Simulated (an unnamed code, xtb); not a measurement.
Reaction 2 R1 → P1, each structure at its B3LYP-D3(BJ)/def2-TZVP stationary point, reached from a drawn start (curvature not checked).
R1: CH4 (SMILES C), charge 0, multiplicity 1.
P1, C2H8 (SMILES C.C) (charge 0, multiplicity 1):
```xyz
10

C      0.00000     0.00000    -2.04805
H      0.00036     0.00036    -0.95938
H      0.99168    -0.26588    -2.41186
H     -0.26588     0.99168    -2.41186
H     -0.72618    -0.72618    -2.41111
C      0.00000     0.00000     2.04842
H     -0.00039    -0.00039     3.13757
H      0.99207    -0.26565     1.68575
H     -0.26565     0.99207     1.68575
H     -0.72602    -0.72602     1.68496
```

P less R. No zero-point or thermal terms. One arrangement of each flexible species, with no search for the lowest. No counterpoise correction.

Frozen-core correlation throughout.

The values were computed with the unnamed code (Gaussian basis) for Hartree–Fock, density functionals and correlated methods; xtb for the GFN methods. No computed number here is a measurement.

**Question.** One of these levels gives -36.5 meV for the reaction energy. Which one is it?
(A) GFN1-xTB
(B) HF/aug-cc-pVQZ
(C) CCSD(T)/aug-cc-pVDZ

**Answer.** C, CCSD(T)/aug-cc-pVDZ. The others give -12.8 (GFN1-xTB), 12.5 (HF/aug-cc-pVQZ)

The unnamed code is a first-principles code.
